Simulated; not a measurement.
Ti, 22 electrons, occupied as [Ar] 3d2 4s2.

All-electron calculation, scalar-relativistic Kohn-Sham, PBE, spin-polarised, spherical densities, finite nucleus; open shells are filled with parallel spins first; Fermi nuclear charge, rms radius 3.5921 fm. Program: a radial shooting solver on a logarithmic mesh with Libxc functionals.

Energy parts (eV):
total: -23227.368
kinetic: 23422.895
electron-nucleus: -55223.768
Hartree: 9715.233
exchange-correlation: -1141.728

Orbitals (lengths in bohr, moments of r in powers of bohr):
| orbital | occ. | eigenvalue (eV) | <r> |
|---|---|---|---|
| 1s up | 1 | -4868.599 | 0.06959 |
| 1s down | 1 | -4868.609 | 0.06959 |
| 2s up | 1 | -536.9115 | 0.3250 |
| 2s down | 1 | -536.3810 | 0.3248 |
| 2p up | 3 | -444.1782 | 0.2900 |
| 2p down | 3 | -443.7687 | 0.2898 |
| 3s up | 1 | -63.2488 | 1.007 |
| 3s down | 1 | -61.5086 | 1.007 |
| 3p up | 3 | -39.4801 | 1.086 |
| 3p down | 3 | -37.7548 | 1.088 |
| 3d up | 2 | -4.8193 | 1.583 |
| 3d down | 0 | -3.3363 | 1.701 |
| 4s up | 1 | -4.6689 | 3.459 |
| 4s down | 1 | -4.1738 | 3.607 |

The highest occupied level is 4s down at -4.174 eV. Summed over all electrons, <r^2> = 47.19 bohr^2, which gives a Langevin (diamagnetic) susceptibility term of -37.4 x 10^-6 cm^3/mol. For comparison, the ionisation energy in NIST's Atomic Spectra Database is 6.828 eV (measured). In exact Kohn-Sham theory the highest level is minus the ionisation energy, but local and semilocal functionals leave it too shallow, through self-interaction and a potential that decays too fast; potentials with the right tail come closer. Spin moment in Bohr magnetons: 2.

Run time: the run behind this needed 0.21 s on one thread (processor not recorded).
